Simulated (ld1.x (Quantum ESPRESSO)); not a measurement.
**Plane-wave convergence, TM semilocal potential for Cm**

```json
{
 "Element": "Cm",
 "Generator": "ld1.x (Quantum ESPRESSO) 7.5",
 "Type": "norm-conserving Troullier–Martins (semilocal form)",
 "Functional": "PBEsol",
 "Relativity": "scalar-relativistic",
 "Frozen core": "[Rn]",
 "Valence charge": "10",
 "Reference configuration": "5f7 6d1.5 7s1.5 7p0",
 "Partial waves": "7s (bound): rc 2.55 bohr; 7p (bound, empty): rc 3.25 bohr; 5f (bound): rc 1.00 bohr; 6d (bound): rc 3.80 bohr",
 "Local potential": "the d channel",
 "Core correction": "none"
}
```

The pseudo-atom Hamiltonian at the reference potential is diagonalised in spherical Bessel functions j_l(qr) that vanish at 20 bohr, with q² up to the cutoff. All-electron valence levels (Ry): 7s -0.3245, 7p -0.0767, 5f -0.4709, 6d -0.1341.

Q: How do the lowest levels (Ry) of each channel move with the cutoff, and are there ghosts?

A:

| cutoff (Ry) | s #1 | s #2 | p #1 | f #1 | f #2 | d #1 | d #2 | Σ f·Δε (mRy) |
| --- | --- | --- | --- | --- | --- | --- | --- | --- |
| 8 | -0.3161 | -0.0013 | -0.0742 | 0.0962 | 0.2093 | -0.1265 | 0.0518 | 3993.0 |
| 15 | -0.3225 | -0.0023 | -0.0765 | 0.0961 | 0.2087 | -0.1341 | 0.0512 | 3971.7 |
| 21 | -0.3239 | -0.0025 | -0.0765 | 0.0961 | 0.2084 | -0.1341 | 0.0512 | 3969.4 |
| 35 | -0.3243 | -0.0026 | -0.0766 | 0.0960 | 0.2060 | -0.1341 | 0.0512 | 3967.9 |
| 45 | -0.3244 | -0.0026 | -0.0766 | 0.0956 | 0.1941 | -0.1341 | 0.0512 | 3965.4 |
| 60 | -0.3245 | -0.0026 | -0.0766 | 0.0138 | 0.0973 | -0.1341 | 0.0512 | 3392.9 |
| 90 | -0.3245 | -0.0026 | -0.0766 | -0.3129 | 0.0964 | -0.1341 | 0.0512 | 1105.6 |
| 110 | -0.3245 | -0.0026 | -0.0766 | -0.4113 | 0.0964 | -0.1341 | 0.0512 | 416.5 |
| 160 | -0.3245 | -0.0026 | -0.0766 | -0.4670 | 0.0964 | -0.1341 | 0.0512 | 26.8 |
| 200 | -0.3245 | -0.0026 | -0.0766 | -0.4706 | 0.0964 | -0.1341 | 0.0512 | 1.8 |
| 300 | -0.3245 | -0.0026 | -0.0766 | -0.4708 | 0.0964 | -0.1341 | 0.0512 | 0.2 |
| 400 | -0.3245 | -0.0026 | -0.0766 | -0.4708 | 0.0964 | -0.1341 | 0.0512 | 0.0 |

Result: no extra level below or beside the all-electron valence levels (s, p, f, d tested); the semilocal form is local in each channel, so this says nothing of the separable form that plane-wave codes build from it; 10 mRy is reached at 180 Ry and 1 mRy at 230 Ry.

Its largest configuration-test error is +378 meV.

Time and hardware: the calculation behind this took 19 s on one thread (processor not recorded).
